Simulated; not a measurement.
Problem. Valence configurations of No (all share [Rn]). All-electron calculation, Dirac Kohn-Sham, BLYP, spin-unpolarised, spherical densities, finite nucleus; open shells fill j = l - 1/2 first; Fermi nuclear charge, rms radius 5.9 fm (estimated from 0.836 A^(1/3) + 0.57 fm). Program: a radial shooting solver on a logarithmic mesh with Libxc functionals. Order these by energy: 5f13 7s2 7p1; 5f14 7s2; 5f14 6d0.5 7s1.5; 5f14 6d1 7s1; 5f14 6d1.5 7p0.5; 5f13 6d2 7s1; 5f13 6d1 7s2; 5f14 7s1 7p1; 5f12 7s2 7p2; 5f14 6d1.5 7s0.5.

Solution. From the lowest, in eV above it: 5f14 7s2 0.000; 5f14 6d0.5 7s1.5 1.818; 5f14 7s1 7p1 2.991; 5f14 6d1 7s1 3.642; 5f14 6d1.5 7s0.5 5.472; 5f13 6d1 7s2 5.792; 5f13 7s2 7p1 6.123; 5f14 6d1.5 7p0.5 6.924; 5f13 6d2 7s1 9.139; 5f12 7s2 7p2 18.441. NIST lists [Rn] 5f14 7s2 as the ground configuration; this level of theory agrees among the configurations tried. The energies are those of spherical spin-averaged densities, not of single terms.

Time and hardware: 10 timed runs behind this took 0.31 to 0.37 s of wall time each (median 0.33 s), on one thread (processor not recorded).
